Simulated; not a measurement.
Values are calculated unless marked as measured or tabulated.
The berkelium ion Bk4+, 93 electrons, occupied as [Rn] 5f7. Level of theory: scalar-relativistic Kohn-Sham, PBE, spin-unpolarised, spherical densities, finite nucleus; Fermi nuclear charge, rms radius 5.82 fm (estimated from 0.836 A^(1/3) + 0.57 fm) (a radial shooting solver on a logarithmic mesh with Libxc functionals).

Unscreened Slater integrals over Kohn-Sham orbitals (eV).

\begin{tabular}{lr}
integral & value \\ \hline
F0(5f,5f) & 22.218 \\
F2(5f,5f) & 11.129 \\
F4(5f,5f) & 7.2918 \\
F6(5f,5f) & 5.3617 \\
F0(5f,6p) & 17.571 \\
F2(5f,6p) & 7.7923 \\
G2(5f,6p) & 4.9457 \\
G4(5f,6p) & 3.7048 \\
F0(5f,6s) & 20.083 \\
G3(5f,6s) & 6.2361 \\
F0(5f,5d) & 25.603 \\
F2(5f,5d) & 12.344 \\
F4(5f,5d) & 8.0130 \\
G1(5f,5d) & 14.807 \\
G3(5f,5d) & 9.1770 \\
G5(5f,5d) & 6.5610 \\
F0(6p,6p) & 15.525 \\
F2(6p,6p) & 8.5475 \\
F0(6p,6s) & 16.876 \\
G1(6p,6s) & 10.514 \\
F0(6p,5d) & 18.868 \\
F2(6p,5d) & 6.3512 \\
G1(6p,5d) & 1.8220 \\
G3(6p,5d) & 1.7600 \\
F0(6s,6s) & 18.867 \\
F0(6s,5d) & 22.162 \\
G2(6s,5d) & 3.8105 \\
F0(5d,5d) & 31.136 \\
F2(5d,5d) & 16.488 \\
F4(5d,5d) & 11.255 \\
\end{tabular}

Derived for the open shells (J is the average intra-shell exchange parameter used in DFT+U). 5f: F4/F2 = 0.655, F6/F2 = 0.482, J = (286 F2 + 195 F4 + 250 F6)/6435 = 0.9239 eV.

The calculation behind this needed 0.22 s (wall time) on one thread (processor not recorded).
